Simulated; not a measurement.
Db2+, configuration [Hg] 5f14 6p5 6d3 7s1 (not the ground configuration). Calculated with a radial shooting solver on a logarithmic mesh with Libxc functionals: scalar-relativistic Kohn-Sham, exchange-only PBE, spin-polarised, spherical densities, point nucleus; open shells are filled with parallel spins first (spin-orbit coupling, left out, can overturn this in heavy ions).

Normalised radial functions P(r) = r R(r), r in bohr:

```
   r/bohr * 7s up (the largest magnitude, 0.696, reaches the edge; | marks zero)
 0.001219                             | *
 0.001939                             | *
 0.003108                             | *
 0.004943                             | *
 0.007925                             |*
   0.0126                             *
  0.02004                          *  |
  0.03214                          *  |
  0.05111                             *
  0.08194                             |    *
   0.1303                             *
   0.2089                      *      |
   0.3323                             |    *
   0.5285                             |   *
   0.8472               *             |
    1.347                             | *
     2.16                             |                          *
    3.436                             |                   *
    5.508                             |   *
     8.76                             *
```

7s up: eigenvalue -21.881 eV, 6 radial nodes at r = 0.0117, 0.0503, 0.130, 0.282, 0.583, 1.31 bohr, <r> = 2.70 bohr, 90 % of the charge inside 3.85 bohr.

The calculation behind this took 0.41 s of wall time on one thread (processor not recorded).
